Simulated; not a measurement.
Results of a calculation; reference values are marked as such.
The sulfur ion S2+, 14 electrons, occupied as [He] 2s2 2p5 3s2 3p2 4s1 (not the ground configuration). Code: a radial shooting solver on a logarithmic mesh with Libxc functionals. Model: scalar-relativistic Kohn-Sham, PBE, spin-polarised, spherical densities, point nucleus; open shells are filled with parallel spins first.

Normalised radial functions P(r) = r R(r), r in bohr:

```
   r/bohr * 2s down, o 4s up (the largest magnitude, 1.49, reaches the edge; | marks zero, & curves that meet)
 0.005994                             |o  *
 0.008871                             |o   *
  0.01313                             |o     *
  0.01943                             |o       *
  0.02852                             | o        *
  0.04221                             | o          *
  0.06247                             | o          *
  0.09246                             |o      *
   0.1357                            *o
   0.2009               *           o |
   0.2973    *                    o   |
     0.44  *                        o |
    0.646           *                 | o
    0.956                      *      |     o
    1.415                            *|   o
    2.094                        o    *
    3.074                  o          *
    4.549                     o       *
    6.733                           o *
    9.964                             &
```

2s down: eigenvalue -265.22 eV, 1 radial node at r = 0.132 bohr, <r> = 0.468 bohr, 90 % of the charge inside 0.731 bohr. 4s up: eigenvalue -15.184 eV, 3 radial nodes at r = 0.128, 0.559, 1.73 bohr, <r> = 3.57 bohr, 90 % of the charge inside 5.11 bohr.

The calculation behind this took 0.11 s on one thread (processor not recorded).
